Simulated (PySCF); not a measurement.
**Dipole response of Rn (radon, neutral)**

[Rn], closed-shell 1S. Computed with PySCF 2.14 in aug-cc-pVQZ-DK3, with scalar relativity by spin-free X2C-1e. Coupled (time-dependent) response in atomic units; α is the mean over directions.

```
method  mean α (bohr³)  C₆ (like pair)  S(−4)
  PBE0           34.23           418.2  200.7
```

S(−4) is the Cauchy moment in α(ω) = α(0) + S(−4) ω² + …

Reference α: 35 ± 2 bohr³ (recommended; Schwerdtfeger and Nagle, table of static dipole polarizabilities (2023 update)). Published C₆: 408.0 (Gould and Bucko (2016)).

α(iu) at PBE0:

| u (hartree) | α(iu) (bohr³) |
| --- | --- |
| 0 | 34.23 |
| 0.0500 | 33.74 |
| 0.100 | 32.37 |
| 0.200 | 28.09 |
| 0.300 | 23.39 |
| 0.500 | 15.91 |
| 0.750 | 10.35 |
| 1.00 | 7.253 |
| 1.50 | 4.216 |
| 2.00 | 2.827 |
| 3.00 | 1.577 |
| 5.00 | 0.7110 |

A single London oscillator, α(iu) = α/(1 + u²/ω²), gives C₆ = (3/4) ω α². Matching the computed C₆ needs ω = 4 × 418.2 / (3 × 34.23²) = 0.476 hartree.

Spin-orbit coupling, which splits the p, d and f shells strongly at this Z, is absent.
